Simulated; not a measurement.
Input (r2SCAN/def2-TZVPD):

Input:
```yaml
crystal:
  periodic: [false, false, false]
  atoms:
    - {symbol: C, position_ang: [-2.41258030, -0.01888964, -0.05731211]}
    - {symbol: C, position_ang: [-0.93801091, 0.30083308, -0.04676144]}
    - {symbol: C, position_ang: [-0.05226916, -0.70089223, 0.05439762]}
    - {symbol: Cl, position_ang: [1.73554293, 0.08710432, 0.03538939]}
    - {symbol: H, position_ang: [-2.90761299, 0.31745366, -0.98009618]}
    - {symbol: H, position_ang: [-2.95041684, 0.45692304, 0.77578377]}
    - {symbol: H, position_ang: [-2.55399749, -1.09976569, 0.02509439]}
    - {symbol: H, position_ang: [-0.67504020, 1.35830825, -0.12434605]}
basis:
  gaussian:
    orbitals: def2-TZVPD
hamiltonian:
  xc: {name: r2SCAN}
total_charge: -1
output: {forces: true}
```

Output:

```
Functional definition: r2SCAN
integrals: 0.10 GiB planned
1006 factors; their error is unknown
mean field: 0.81 GiB planned
mean field evaluation 1: about -15690.2990 eV, gradient 4.9e1 eV
mean field evaluation 2: about -15670.5392 eV, gradient 9.3e1 eV
mean field evaluation 4: about -15696.0935 eV, gradient 1.3e1 eV
mean field evaluation 8: about -15696.5099 eV, gradient 2.2e-1 eV
mean field evaluation 16: about -15696.4768 eV, gradient 6.6e-3 eV
mean field -15696.47675382 eV, -576.8348812488 hartree, gradient 7.9e-5 eV, S^2 0.000000; 0 other end points of the search recorded, 0 dependent functions left out
the calculation of the forces begins
reference -15696.47677097 eV, -576.8348818791 hartree; 20, 20 occupied and 173, 173 virtual orbitals, 1006 factors
Total energy: -15696.47677097 eV, -576.8348818791 hartree
Atom 0 at    -2.412580    -0.018890    -0.057312 Å, force     0.083505     0.004542     0.001675 eV/Å
Atom 1 at    -0.938011     0.300833    -0.046761 Å, force    -0.138882     0.024073    -0.005298 eV/Å
Atom 2 at    -0.052269    -0.700892     0.054398 Å, force     0.205454    -0.044633     0.008554 eV/Å
Atom 3 at     1.735543     0.087104     0.035389 Å, force    -0.166933    -0.064708     0.001070 eV/Å
Atom 4 at    -2.907613     0.317454    -0.980096 Å, force     0.002080     0.013228    -0.023461 eV/Å
Atom 5 at    -2.950417     0.456923     0.775784 Å, force     0.000992     0.016772     0.021153 eV/Å
Atom 6 at    -2.553997    -1.099766     0.025094 Å, force    -0.002060    -0.047206     0.003699 eV/Å
Atom 7 at    -0.675040     1.358308    -0.124346 Å, force     0.015844     0.097932    -0.007393 eV/Å
Dipole moment:    -0.515580     0.443740    -0.047815 e Å
```

It need not be the lowest isomer of its formula. Whether it binds its extra electron was not tested at this geometry.
